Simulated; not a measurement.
Reaction (ligand exchange at a B–C bond): `BC#CN` + `N=C(N)F` → `BNC(=N)F` + `C#CN`

Computed with an electronic-structure code on PBE0-D4/def2-TZVP structures; ΔE is electronic, products minus reactants. CBS: MP2 limit from def2 TZ/QZ plus the TZ coupled-cluster correction, frozen cores. This one scheme is used for every species. Each species was taken in one conformer, which may not be the lowest.

| species | MP2/CBS(def2) energy (Eh) |
| --- | --- |
| `BC#CN` | -157.87702 |
| `N=C(N)F` | -249.00136 |
| `BNC(=N)F` | -274.40476 |
| `C#CN` | -132.48941 |

(1) Work out ΔE.

Largest T1 diagnostic among the species: 0.015.

Results:

(1) ΔE = (-274.40476) + (-132.48941) − (-157.87702) − (-249.00136) = -0.01579 Eh = -9.9 kcal/mol. CCSD(T)/CBS gives -9.9 kcal/mol.

In def2-TZVPP, CCSD(T) changes the Hartree–Fock value by −1.5 kcal/mol (the triples alone add +0.2 kcal/mol) and MP2 changes it by −1.5 kcal/mol. From PBE to PBE0 (25 % exact exchange), in def2-TZVPP and without D4, ΔE moves by −1.6 kcal/mol. Leaving LDA and LC-ωPBE aside and taking each functional with its dispersion term where it has one, the values, not all of them listed here, spread over 4.9 kcal/mol, from ωB97M-V to B97M-V.

Wall times of runs on species here (6 to 9 atoms): PBE0-D4/def2-TZVPP single point (4 runs), 0.6 to 3.3 s each; PBE0-D4/def2-TZVP vibrational analysis (4 runs), 15 s to 2.4 min each. They ran on 2 threads of Arm Neoverse V1 or Arm Neoverse V2 (where recorded). Some hosts were shared, and the program was a development build.
